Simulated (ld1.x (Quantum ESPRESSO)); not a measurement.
# Pseudopotential generation for La: RRKJ, PBE, scalar-relativistic.

ld1.x (Quantum ESPRESSO) 7.5 was run on this input:

```
&input
   title='La', zed=57., rel=1, dft='PBE', iswitch=3,
   config='[Xe] 4f0 5d1 6s1.5 6p0.5',
   nld=4, rlderiv=2.55, eminld=-5.0, emaxld=5.0, deld=0.02
 /
 &inputp
   pseudotype=2, tm=.false., lloc=1,
   nlcc=.false.,
   file_pseudopw='La.UPF', file_wfcaegen='ae.wfc', file_wfcncgen='nc.wfc', file_beta='beta', file_chi='chi'
 /
4
5S  1  0   2.00   0.00  1.65  1.65  0.0
5D  3  2   1.00   0.00  2.35  2.35  0.0
4F  4  3   0.00   0.00  1.95  1.95  0.0
5P  2  1   6.00   0.00  1.75  1.75  0.0
 &test
   configts(1)='4f0 5s2 5p6 5d1 6s1.5 6p0.5'
 /
```

Command:

```bash
ld1.x < La.in > La.out
```

Resulting log (shortened: banner, matrices, multipoles, cross overlaps and the repeated all-electron block are left out):

```
[... start of the log left out ...]

     normalization and overlap integrals

     s(1S/1S) =  1.000000  <r> =   0.0251  <r2> =    0.0009  r(max) =   0.0161
     s(2S/2S) =  1.000000  <r> =   0.1074  <r2> =    0.0136  r(max) =   0.0914
     s(2P/2P) =  1.000000  <r> =   0.0942  <r2> =    0.0108  r(max) =   0.0729
     s(3S/3S) =  1.000000  <r> =   0.2852  <r2> =    0.0929  r(max) =   0.2610
     s(3P/3P) =  1.000000  <r> =   0.2832  <r2> =    0.0930  r(max) =   0.2546
     s(4S/4S) =  1.000000  <r> =   0.6542  <r2> =    0.4826  r(max) =   0.6108
     s(4P/4P) =  1.000000  <r> =   0.6931  <r2> =    0.5459  r(max) =   0.6341
     s(3D/3D) =  1.000000  <r> =   0.2600  <r2> =    0.0797  r(max) =   0.2111
     s(5S/5S) =  1.000000  <r> =   1.5567  <r2> =    2.7206  r(max) =   1.4112
     s(5P/5P) =  1.000000  <r> =   1.8019  <r2> =    3.6770  r(max) =   1.5792
     s(4D/4D) =  1.000000  <r> =   0.7675  <r2> =    0.6831  r(max) =   0.6750
     s(4F/4F) =  1.000000  <r> =   1.1772  <r2> =    1.8582  r(max) =   0.7460
     s(5D/5D) =  1.000000  <r> =   2.9511  <r2> =   10.4696  r(max) =   2.2132
     s(6S/6S) =  1.000000  <r> =   4.3860  <r2> =   21.7484  r(max) =   3.7884
     s(6P/6P) =  1.000000  <r> =   5.8938  <r2> =   39.7127  r(max) =   4.9256

     ------------------------ End of All-electron run ------------------------

     --------------------- Generating NC pseudopotential ---------------------

      Generating local pot.: lloc=1, matching radius rcloc =   1.7500
     Message from routine compute phi:
     negative determinant

      ld=  -0.595411 f2ae -1.196063 faenor  0.613879
           0        1254        1253   100.17801287286858

 %%%%%%%%%%%%%%%%%%%%%%%%%%%%%%%%%%%%%%%%%%%%%%%%%%%%%%%%%%%%%%%%%%%%%%%%%%%%%%
     Error in routine compute_chi (1):
     n is too large
 %%%%%%%%%%%%%%%%%%%%%%%%%%%%%%%%%%%%%%%%%%%%%%%%%%%%%%%%%%%%%%%%%%%%%%%%%%%%%%

     stopping ...
```

The run stopped because the Bessel-function wave could not be built (negative determinant in compute_phi), and the routine for χ then failed on it.

The run took about 0.11 s on one core of a shared server CPU.
